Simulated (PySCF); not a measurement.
**How the method changes the constants of NoH**

State: doublet, about 14.0 electrons in the 5f shell (Mulliken). Set-up: basis No cc-pVDZ-X2C, H cc-pVDZ-DK; spin-free X2C with a Gaussian nucleus; PySCF 2.14. De refers to No (5f14 7s2) + H in their ground configurations, without counterpoise correction. The functionals are run spin-unrestricted. A positive dipole means No(−)H(+).

| Level | Re (Å) | ωe (cm⁻¹) | De (eV) | μ (D) | CPU s a point (SCF and correlation, without the integrals) |
| --- | --- | --- | --- | --- | --- |
| UHF | 2.144 | 1186 | n/a | -3.22 | 2 |
| UHF-MP2 | 2.048 | 1232 | n/a | n/a | 4 |
| UHF-SCS-MP2 | 2.069 | 1225 | n/a | n/a | n/a |
| LDA | 2.055 | 1158 | 1.36 | -2.39 | 2.8 |
| PBE | 2.087 | 1124 | 1.12 | -2.54 | 4.6 |
| PW91 | 2.080 | 1136 | 1.15 | -2.59 | 3.3 |
| r²SCAN | 2.068 | 1183 | 1.37 | -2.79 | 6.2 |
| PBE0 | 2.084 | 1167 | 1.12 | -2.79 | 7.8 |
| HSE06 | 2.086 | 1165 | 1.11 | -2.81 | 28 |

The bond length runs from 2.048 Å (UHF-MP2) to 2.144 Å (UHF). De spans 1.11 eV (HSE06, range-separated hybrid) to 1.37 eV (r²SCAN, meta-GGA).

Correlated steps freeze 34 core orbitals. Spin–orbit coupling is left out. With d or f electrons several states lie close, and the lowest PBE0 determinant need not be the measured ground state.

The whole job (state search and all levels along the bond) took about 15 min on 2 threads of Arm Neoverse V2 (shared host), peak memory 5 GiB.
